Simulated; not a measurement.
Reactions of CH5FO2Si (`OCO[SiH2]F`).

Calculated with an electronic-structure code (gas phase, PBE0-D4/def2-TZVP geometries, no zero-point term in ΔE). CBS: MP2 limit from def2 TZ/QZ plus the TZ coupled-cluster correction, frozen cores. This one scheme is used for every species. DFT in def2-TZVPP. Scalar relativity is left out up to krypton. Each species was taken in one conformer, which may not be the lowest.

```json
{"reaction": "`OCO[SiH2]F` + `[CH3][ZnH]` → `[CH3][Zn][CH2]O` + `O[SiH2]F`", "CCSD(T)/CBS(def2) (kJ/mol)": "?"}
{"reaction": "`OCO[SiH2]F` + `CC(=O)O` → `CC(=O)O[SiH2]F` + `OCO`", "CCSD(T)/CBS(def2) (kJ/mol)": "7"}
{"reaction": "`OCO[SiH2]F` → `OC(O)(F)[SiH3]`", "CCSD(T)/CBS(def2) (kJ/mol)": "297"}
{"reaction": "`OCO[SiH2]F` + CH₄ → `C[SiH2]OCO` + H–F", "CCSD(T)/CBS(def2) (kJ/mol)": "150"}
{"reaction": "`OCO[SiH2]F` + NH₃ → `N[SiH2]OCO` + H–F", "CCSD(T)/CBS(def2) (kJ/mol)": "?"}
{"reaction": "`OCO[SiH2]F` + H₂ → `OCO[SiH3]` + H–F", "CCSD(T)/CBS(def2) (kJ/mol)": "?"}
{"reaction": "`OCO[SiH2]F` + `CO[SiH2]N` → `CO[SiH2]N[SiH2]F` + `OCO`", "CCSD(T)/CBS(def2) (kJ/mol)": "28"}
{"reaction": "`OCO[SiH2]F` + `C=N` → `C=NCO` + `O[SiH2]F`", "CCSD(T)/CBS(def2) (kJ/mol)": "-21"}
{"reaction": "`OCO[SiH2]F` + `C#CO` → `C#CO[SiH2]F` + `OCO`", "CCSD(T)/CBS(def2) (kJ/mol)": "0"}
{"reaction": "`OCO[SiH2]F` + H₂O → `OCO[SiH2]O` + H–F", "CCSD(T)/CBS(def2) (kJ/mol)": "38"}
```

Fill in the missing values. (Estimate.)

Computed: `OCO[SiH2]F` + `[CH3][ZnH]` → `[CH3][Zn][CH2]O` + `O[SiH2]F`: -11.0 kJ/mol; `OCO[SiH2]F` + NH₃ → `N[SiH2]OCO` + H–F: +86.3 kJ/mol; `OCO[SiH2]F` + H₂ → `OCO[SiH3]` + H–F: +139.7 kJ/mol.

Largest T1 diagnostic: 0.015, for `CC(=O)O`.

Wall-clock times of runs on species here (2 to 14 atoms): PBE0-D4/def2-TZVPP single point (23 runs), 0.05 to 11 s each on 2 to 4 threads, plus one NVIDIA H100 GPU for one of the runs; PBE0-D4/def2-TZVP relaxation (23 runs), 0.15 s to 2.6 min each on 2 to 4 threads, plus one NVIDIA H100 GPU for 2 of the runs. They ran on various AMD EPYC, Arm Neoverse and Intel Xeon processors (where recorded). Some hosts and some GPUs were shared with other jobs. The program was a development build.
